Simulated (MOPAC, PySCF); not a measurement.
Stepwise substitution at one centre (Sn OCH3-I). All species are isolated molecules in the gas phase. One relaxed conformer stands for each flexible species; it need not be the lowest. Strings in code marks are SMILES.

Quantity: redistribution energy (mixed species minus the weighted end members), in eV. Semi-empirical values (MOPAC) are differences of heats of formation.

Level 1: PBE-D3(BJ)/def2-TZVP // PBE-D3(BJ)/def2-SVP (PySCF)
Level 2: PM3 // PBE-D3(BJ)/def2-SVP (MOPAC)
Level 3: PM6 // PBE-D3(BJ)/def2-SVP (MOPAC)
Level 4: PM7 // PBE-D3(BJ)/def2-SVP (MOPAC)

| species | level 2 | level 3 | level 4 |
|---|---|---|---|
| 2 of 4 OCH3 replaced by I: `C[O][Sn]([I])([I])[O]C` (C–O–Sn–I torsion -172°, I–Sn–O–C torsion -46°) | -0.077 | -0.066 | -0.189 |
| 1 of 4 OCH3 replaced by I: `C[O][Sn]([I])([O]C)[O]C` | -0.066 | -0.043 | -0.185 |
| 3 of 4 OCH3 replaced by I: `C[O][Sn]([I])([I])[I]` (C–O–Sn–I torsion 180°) | -0.149 | -0.039 | -0.198 |

**Question.** What does level 1 give for each?

**Answer.** 
- 2 of 4 OCH3 replaced by I: `C[O][Sn]([I])([I])[O]C` (C–O–Sn–I torsion -172°, I–Sn–O–C torsion -46°): -0.088
- 1 of 4 OCH3 replaced by I: `C[O][Sn]([I])([O]C)[O]C`: -0.077
- 3 of 4 OCH3 replaced by I: `C[O][Sn]([I])([I])[I]` (C–O–Sn–I torsion 180°): -0.080
